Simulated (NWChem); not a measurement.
|  | SMILES | formula | geometry optimised at |
|---|---|---|---|
| A | [GaH2][I] | GaH2I | PBE0/def2-SVP |
| B | FC[SiH](F)F | CH3F3Si | B3LYP/6-31G* (spherical d) |
| C | O=C=N[Si](F)(F)F | CF3NOSi | B3LYP/6-31G* (spherical d) |
| D | [NH]=[Mo]([NH2])(=[O])[F] | MoN2H3OF | PBE0/def2-SVP |

Question: Rank by dipole moment, lowest first, as NWChem gives it at B3PW91/def2-SVP; def2 core potentials past Kr. Flexible species stand in one conformer each, which need not be the lowest.

Answer: C (0.20 D), A (1.58 D), B (2.85 D), D (3.21 D)
